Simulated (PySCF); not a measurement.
Cl₃Se (SMILES Cl[Se+](Cl)Cl), charge +1, singlet, at a GFN2-xTB geometry. Base run: PySCF with HF/def2-SVP.

Geometry (Å):
```xyz
4

Se    -0.1710     0.2074     0.4871
Cl    -1.4971    -1.1455    -0.4617
Cl     0.2001     1.6235    -1.0445
Cl     1.6391    -0.8927     0.5319
```
Charge +1, spin multiplicity 1.
All else is at PySCF's defaults.
Base energy -3777.26306 Eh.

The base run was repeated with changes; each row names its change, and settings that it needs were set with it.

| change | ΔE vs base (kcal/mol) | <S^2> | SCF cycles | outcome |
|---|---|---|---|---|
| base | 0.000 | 0.000 | 11 | converged |
| charge = 2; multiplicity = 2; reference = restricted open-shell | 404.8 | 0.750 | 12 | converged |
| charge = 1; multiplicity = 3 | 107.5 | 2.130 | 13 | converged |
| charge = 2; multiplicity = 4; reference = restricted open-shell | 535.8 | 3.750 | 15 | converged |
| charge = 1; multiplicity = 5; reference = restricted open-shell | - | - | 50 | not converged |
| charge = 2; multiplicity = 4 | 521.7 | 3.887 | 15 | converged |
| reference = unrestricted | 0.000 | 0.000 | 13 | converged |
| charge = 2; multiplicity = 2 | 397.0 | 0.867 | 15 | converged |
| charge = 1; multiplicity = 5 | - | - | 50 | not converged |
| charge = 0; multiplicity = 2 | -142.1 | 0.781 | 13 | converged |
| charge = 3; multiplicity = 1 | 969.1 | 0.000 | 13 | converged |

Open shells are given as the SCF converged; they aren't shown to be the lowest states, and a large step between rows can be another state.

All states are at the same geometry, so the differences are vertical. Another spin state of an ion may lie lower. Anions depend strongly on diffuse functions, and one that lies above the neutral species isn't bound at this level. A row whose <S^2> is well above S(S+1) is a mixture of spin states.
